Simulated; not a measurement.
Reaction (ligand exchange at a B–O bond): `BOCCC` + `N[SiH](F)F` → `BN[SiH](F)F` + `CCCO`

Gas-phase electronic energies from the program, PBE0-D4/def2-TZVP geometries. CBS: MP2 limit from def2 TZ/QZ plus the TZ coupled-cluster correction, frozen cores. This one scheme is used for every species. Functionals use def2-TZVPP. B3LYP here is the variant with VWN-RPA as its local correlation; programs differ in this. One conformer a species, not always the lowest.

`BOCCC`:

Cartesian coordinates in Å:
```
B -0.704 -0.701 -2.456
O 0.041 -1.014 -1.389
C 0.484 -0.035 -0.461
C -0.169 -0.244 0.887
C 0.348 0.741 1.921
H -1.041 -1.602 -3.168
H -1.008 0.445 -2.668
H 0.266 0.968 -0.847
H 1.570 -0.139 -0.375
H 0.018 -1.272 1.210
H -1.253 -0.141 0.773
H 0.153 1.774 1.620
H -0.132 0.583 2.888
H 1.427 0.636 2.065
```

`N[SiH](F)F`:

```xyz
7

N     0.744   -0.086   -0.738
Si   -0.460   -0.045    0.438
F     0.202   -0.409    1.833
F    -1.116    1.386    0.668
H     0.520   -0.177   -1.715
H     1.661    0.303   -0.591
H    -1.551   -0.971    0.104
```

`BN[SiH](F)F`:

Cartesian coordinates in Å:
```
B 0.680 1.318 0.484
N -0.353 0.553 -0.083
Si -0.302 -1.147 -0.294
F -1.489 -1.831 0.503
F -0.561 -1.507 -1.816
H 0.550 2.501 0.592
H 1.675 0.760 0.848
H -1.184 1.045 -0.384
H 0.984 -1.692 0.148
```

`CCCO`:

```xyz
12

C    -0.001   -1.425    0.541
C    -0.145    0.087    0.537
C     0.011    0.676   -0.851
O    -0.174    2.075   -0.888
H     0.977   -1.733    0.162
H    -0.109   -1.833    1.548
H    -0.761   -1.895   -0.090
H     0.607    0.532    1.201
H    -1.123    0.380    0.932
H     0.992    0.397   -1.265
H    -0.748    0.260   -1.520
H     0.475    2.479   -0.307
```

```
        level  ΔE (kcal/mol)
       PBE-D4            4.1
     B3LYP-D4            4.9
HF/def2-QZVPP            5.2
 HF/CBS(def2)            5.2
```

(1) What does CCSD(T)/CBS give? (Best estimate.)

Largest T1 diagnostic among the species: 0.012.

Answers

(1) The program gave: +4.4 kcal/mol. The listed levels differ from it by -0.3, 0.5, 0.8, 0.8 kcal/mol.

CCSD(T)/CBS has its own doubt, a few kJ/mol and more with outer-core shells, so smaller differences from it don't rank the levels.

Wall times of runs on species here (7 to 14 atoms): PBE-D4/def2-TZVPP single point (4 runs), 2.3 to 3.2 s each on 2 to 4 threads; B3LYP-D4/def2-TZVPP single point (4 runs), 4 to 4.3 s each on 2 to 4 threads; PBE0-D4/def2-TZVP relaxation (4 runs), 17 to 34 s each on 2 to 4 threads; PBE0-D4/def2-TZVP vibrational analysis (3 runs), 71 s to 2.4 min each on 2 threads. They ran on various AMD EPYC, Arm Neoverse and Intel Xeon processors (where recorded). Some hosts were shared with other jobs. The program was a development build.
